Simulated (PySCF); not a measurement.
Isomers of C5H11N2PSi, one GFN2-xTB conformer each. Single-point energies are computed at PBE0/pcSseg-1 (PySCF, gas phase, no added dispersion term), electronic only.

Problem. Rank them by PBE0/pcSseg-1 energy, lowest first (kcal/mol).
A. `[N:1]#[C:2][C@@H:3]1[CH2:4][CH2:5][Si@H:6]([PH2:7])[NH:8][CH2:9]1` with C5–Si6–P7–H 80° and 173°, C2–C3–C4–C5 167°, C3–C4–C5–Si6 57°, C4–C5–Si6–P7 78°, C5–Si6–N8–C9 42°
B. `[CH3:1][C@@H:2]1[C@H:3]([C:4]#[N:5])[CH2:6][NH:7][Si@H:8]1[PH2:9]` with N7–Si8–P9–H -173° and -81°, C1–C2–C3–C4 -49°, C2–C3–C6–N7 36°, C3–C6–N7–Si8 -12°, C6–N7–Si8–P9 -127°
C. `[CH3:1]/[CH:2]=[C:3](/[C:4]#[N:5])[CH2:6][NH:7][SiH2:8][PH2:9]` with C2–C3–C6–N7 102°, C3–C6–N7–Si8 85°, C6–N7–Si8–P9 35°, N7–Si8–P9–H -97° and 169°
D. `[N:1]#[C:2][C@@H:3]1[CH2:4][CH2:5][C@@H:6]1[NH:7][SiH2:8][PH2:9]` with C5–C6–N7–Si8 112°, C6–N7–Si8–P9 17°, N7–Si8–P9–H 77° and 170°, C2–C3–C4–C5 -102°, C3–C4–C5–C6 -13°, C4–C5–C6–N7 134°, C2–C3–C6–C5 102°
E. `[CH3:1][c:2]1[n:3][n:4]([SiH:5]([CH3:6])[CH3:7])[cH:8][p:9]1` with N3–N4–Si5–C6 60°
F. `[CH3:1][C@@H:2]1[C@H:3]([C:4]#[N:5])[CH2:6][N:7]1[SiH2:8][PH2:9]` with C6–N7–Si8–P9 178°, N7–Si8–P9–H -168° and -75°, C1–C2–C3–C4 7°, C2–C3–C6–N7 -8°, C3–C6–N7–Si8 165°, C1–C2–N7–C6 110°
G. `[CH3:1][NH:2][P:3]1(=[N:4][SiH3:5])[CH:6]=[CH:7][CH:8]=[CH:9]1` with C1–N2–P3–N4 -169°
H. `[CH2:1]=[CH:2][C@H:3]([C:4]#[N:5])[CH2:6][NH:7][SiH2:8][PH2:9]` with C1–C2–C3–C4 -135°, C2–C3–C6–N7 62°, C3–C6–N7–Si8 -90°, C6–N7–Si8–P9 -19°, N7–Si8–P9–H -78° and -170°
I. `[N:1]#[C:2][C@H:3]1[CH2:4][CH2:5][N:6]([SiH2:7][PH2:8])[CH2:9]1` with C5–N6–Si7–P8 -39°, N6–Si7–P8–H 68° and -25°, C2–C3–C4–C5 120°, C3–C4–C5–N6 -25°, C4–C5–N6–Si7 -105°, C5–N6–C9–C3 -40°
J. `[CH3:1][CH2:2][C@@:3]1([C:4]#[N:5])[CH2:6][NH:7][Si@@H:8]1[PH2:9]` with C1–C2–C3–C4 59°, N7–Si8–P9–H -100° and 167°, C2–C3–C6–N7 127°, C3–C6–N7–Si8 -8°, C6–N7–Si8–P9 126°, C2–C3–Si8–N7 -124°

Solution. E (0.0), A (9.9), B (15.3), J (26.8), I (27.9), D (36.9), C (37.0), F (41.5), H (43.2), G (43.4).

As drawn, the lowest has an aromatic ring, an N–N linkage and an Si–C bond, which the highest lacks; the highest has an N–H bond and a C=C bond outside aromatic rings, which the lowest lacks. Neighbours under 2.5 kcal/mol apart (CC[C@@]1(C#N)CN[Si@@H]1P and N#C[C@H]1CCN([SiH2]P)C1; N#C[C@@H]1CC[C@@H]1N[SiH2]P and C/C=C(/C#N)CN[SiH2]P; C[C@@H]1[C@H](C#N)CN1[SiH2]P and C=C[C@H](C#N)CN[SiH2]P; C=C[C@H](C#N)CN[SiH2]P and CNP1(=N[SiH3])C=CC=C1) can change places with a better method, another conformer or zero-point energy. GFN2-xTB itself gives, in the same order: 0.0, 11.6, 11.8, 21.3, 4.0, 16.8, 26.8, 15.0, 32.5, 8.4. Both levels put the same isomer lowest; measured from each level's own lowest isomer, the values differ by up to 35.0 kcal/mol (CNP1(=N[SiH3])C=CC=C1: 8.4 against 43.4).

Problem. Which frontier levels, dipoles and rotational constants go with these structures?

Solution. 
```json
{"SMILES": "Cc1nn([SiH](C)C)cp1", "HOMO (eV, PBE0/pcSseg-1)": "-6.67", "LUMO (eV)": "-0.44", "dipole (D)": "2.43", "A, B, C (MHz)": "2096, 723.4, 655.2"}
{"SMILES": "N#C[C@@H]1CC[Si@H](P)NC1", "HOMO (eV, PBE0/pcSseg-1)": "-7.00", "LUMO (eV)": "0.24", "dipole (D)": "4.37", "A, B, C (MHz)": "2268, 644.4, 630.0"}
{"SMILES": "C[C@@H]1[C@H](C#N)CN[Si@H]1P", "HOMO (eV, PBE0/pcSseg-1)": "-6.86", "LUMO (eV)": "0.21", "dipole (D)": "3.09", "A, B, C (MHz)": "2036, 789.6, 682.8"}
{"SMILES": "CC[C@@]1(C#N)CN[Si@@H]1P", "HOMO (eV, PBE0/pcSseg-1)": "-7.04", "LUMO (eV)": "-0.56", "dipole (D)": "4.28", "A, B, C (MHz)": "1471, 897.4, 819.3"}
{"SMILES": "N#C[C@H]1CCN([SiH2]P)C1", "HOMO (eV, PBE0/pcSseg-1)": "-6.96", "LUMO (eV)": "0.23", "dipole (D)": "4.38", "A, B, C (MHz)": "2094, 680.2, 617.2"}
{"SMILES": "N#C[C@@H]1CC[C@@H]1N[SiH2]P", "HOMO (eV, PBE0/pcSseg-1)": "-7.05", "LUMO (eV)": "0.12", "dipole (D)": "2.93", "A, B, C (MHz)": "1979, 636.5, 560.2"}
{"SMILES": "C/C=C(/C#N)CN[SiH2]P", "HOMO (eV, PBE0/pcSseg-1)": "-7.02", "LUMO (eV)": "-1.24", "dipole (D)": "4.54", "A, B, C (MHz)": "1898, 664.6, 572.0"}
{"SMILES": "C[C@@H]1[C@H](C#N)CN1[SiH2]P", "HOMO (eV, PBE0/pcSseg-1)": "-6.83", "LUMO (eV)": "0.09", "dipole (D)": "3.62", "A, B, C (MHz)": "2721, 616.8, 552.3"}
{"SMILES": "C=C[C@H](C#N)CN[SiH2]P", "HOMO (eV, PBE0/pcSseg-1)": "-7.15", "LUMO (eV)": "-0.48", "dipole (D)": "3.26", "A, B, C (MHz)": "1708, 761.7, 607.3"}
{"SMILES": "CNP1(=N[SiH3])C=CC=C1", "HOMO (eV, PBE0/pcSseg-1)": "-6.49", "LUMO (eV)": "-2.23", "dipole (D)": "4.46", "A, B, C (MHz)": "1663, 1008, 764.6"}
```

Timing: 10 timed runs behind this (PBE0/pcSseg-1 NMR shielding; inputs of 20 atoms) took 50 s to 2 min of wall time each (median 84 s), on one thread of various Arm Neoverse and Intel Xeon processors. The hosts were shared with other jobs, which can slow a run.
